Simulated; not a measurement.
`CC#C[SiH2]Cl` + `[NH2][GeH3]` → `Cl[SiH2][NH][GeH3]` + `C#CC`  (ligand exchange at the Si–C bond)

Program: an electronic-structure code. Geometries: PBE0-D4/def2-TZVP. ΔE: electronic, gas phase. CCSD(T)/CBS adds triple-zeta CCSD(T) − MP2 to the extrapolated MP2 energy (def2 sets, frozen cores). This one scheme is used for every species. Functionals use def2-TZVPP. For Ge outer-core shells are correlated without core-valence functions, which leaves a few kJ/mol of doubt a bond. Scalar relativity is left out up to krypton. One conformer a species, not always the lowest.

```json
{"level": "PBE-D4", "ΔE (kJ/mol)": "-25.5"}
{"level": "r2SCAN-D4", "ΔE (kJ/mol)": "-28.0"}
{"level": "ωB97X-V", "ΔE (kJ/mol)": "-34.3"}
{"level": "PBE", "ΔE (kJ/mol)": "-22.4"}
{"level": "r2SCAN", "ΔE (kJ/mol)": "-27.3"}
{"level": "MP2/def2-TZVPP", "ΔE (kJ/mol)": "-33.0"}
{"level": "SCS-MP2/def2-TZVPP", "ΔE (kJ/mol)": "-32.9"}
{"level": "CCSD/CBS(def2)", "ΔE (kJ/mol)": "-36.5"}
```

Task: What does CCSD(T)/CBS give? (Estimate.)

Result: the program gave: -35.3 kJ/mol. The listed levels differ from it by 9.8, 7.3, 1.0, 12.9, 8.0, 2.3, 2.4, -1.2 kJ/mol.

Largest T1 diagnostic among the species: 0.011.

The D4 term adds −5.2 kJ/mol with B3LYP and −2.8 kJ/mol with PBE0; it sums over pairs of atoms, weighted by their polarisabilities, and B3LYP, whose exchange is more repulsive, gets the larger term. From PBE to PBE0 (25 % exact exchange), in def2-TZVPP and without D4, ΔE moves by −4.1 kJ/mol.

B3LYP here is the variant with VWN-RPA as its local correlation; programs differ in this.

CCSD(T)/CBS has its own doubt, a few kJ/mol and more with outer-core shells, so smaller differences from it don't rank the levels.

Wall times of runs on species here (7 to 10 atoms): PBE-D4/def2-TZVPP single point (4 runs), 0.7 to 2.7 s each; PBE0-D4/def2-TZVPP single point (4 runs), 0.75 to 3.7 s each; r2SCAN-D4/def2-TZVPP single point (4 runs), 1.4 to 5.5 s each; PBE0-D4/def2-TZVP relaxation (4 runs), 4.9 to 34 s each; PBE0-D4/def2-TZVP vibrational analysis (3 runs), 21 s to 2.3 min each; CCSD(T)/def2-TZVPP single point (4 runs), 7 s to 2.8 min each. They ran on 2 to 4 threads of Arm Neoverse V1 (where recorded). Some hosts were shared, and the program was a development build.
